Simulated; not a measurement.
A made-up structure of C2H4BF, singlet:

B1  (-0.361, 1.182, -0.419)
C2  (-0.145, -0.334, -0.317)
C3  (0.491, -0.930, 0.694)
F4  (-0.627, -1.117, -1.308)
H5  (-0.937, 1.661, -1.346)
H6  (0.068, 1.864, 0.461)
H7  (-0.868, -1.256, -2.174)
H8  (0.883, -0.321, 1.497)
(Å)

It is relaxed with PBE-D4/def2-SVP and then PBE0-D4/def2-TZVP. Atoms count as bonded within 1.22 times the sum of their covalent radii (H–H: 0.88 Å). The end point is not checked to be a true minimum.

Task: Does its bonding change? (Judge from chemistry; the calculation decides.)

Result: The calculation gives: Yes. Formed: none; broken: C2–F4.

Where it ends: The first stage lowers the energy by 5.24 eV in 46 steps. It ends as a complex of C₂H₃B ([BH2][C][CH]) + HF:
```
atom    x (Å)    y (Å)    z (Å)
  B1  -0.3658   1.1456  -0.7219
  C2   0.3052   0.1533   0.2182
  C3   0.8127  -0.6740   0.9396
  F4  -1.4028  -0.5659  -1.7331
  H5   0.2150   1.5061  -1.6976
  H6  -1.3696   1.6861  -0.3766
  H7  -0.9584  -1.1122  -1.1252
  H8   1.2689  -1.3900   1.5845
```

Labels in which every atom is bracketed show which atoms are joined, not bond orders.

For scale, one of the runs: PBE0-D4/def2-TZVP relaxation, 148 basis functions, launched by `dft run in.yaml --threads 2 --pin off --events-out ev --progress --plain --max-ram 4352MiB`. The run took about 28 s on 2 CPU threads of an Arm Neoverse V1 (shared host).
